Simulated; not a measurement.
Reactions of C2H6BCl (`BC(C)Cl`).

Program: an electronic-structure code. Geometries: PBE0-D4/def2-TZVP. ΔE: electronic, gas phase. CCSD(T)/CBS adds triple-zeta CCSD(T) − MP2 to the extrapolated MP2 energy (def2 sets, frozen cores). This one scheme is used for every species. DFT in def2-TZVPP. Each species was taken in one conformer, which may not be the lowest. Close contacts that the SMILES don't draw, and that count in the energies: Cl···B 2.13 Å in `BC(C)Cl`.

```tsv
reaction	PBE0-D4 (eV)	CCSD(T)/CBS(def2) (eV)
`BC(C)Cl` + `OC(F)Cl` → `BOC(F)Cl` + `CCCl`	-1.05	-1.16
`BC(C)Cl` + `OBF` → `BOBF` + `CCCl`	-0.94	-1.05
`BC(C)Cl` + H₂ → `BCCl` + CH₄	-0.45	-0.48
`BC(C)Cl` + `BNCC` → `BN(C)CC` + `BCCl`	0.56	0.51
`BC(C)Cl` + `O[SiH3]` → `BC(C)O[SiH3]` + HCl	0.55	0.50
`BC(C)Cl` + `BNCC` → `BN(B)CC` + `CCCl`	-0.80	-0.91
`BC(C)Cl` + `FC1N[SiH2]1` → `BN1[SiH2]C1F` + `CCCl`	-1.18	-1.24
`BC(C)Cl` + `C=C=N` → `BC(C)N=C=C` + HCl	0.22	0.15
`BC(C)Cl` + `O[SiH](O)F` → `BO[SiH](O)F` + `CCCl`	-1.13	-1.21
`BC(C)Cl` + H–F → `CC(F)Cl` + BH₃	0.96	0.95
```

Largest T1 diagnostic: 0.015, for `C=C=N`.

Wall-clock times of runs on species here (2 to 15 atoms): PBE0-D4/def2-TZVPP single point (24 runs), 0.05 to 10 s each; PBE0-D4/def2-TZVP vibrational analysis (22 runs), 0.15 s to 17 min each. They ran on 2 to 4 threads of various AMD EPYC, Arm Neoverse and Intel Xeon processors (where recorded). Some hosts were shared, and the program was a development build.
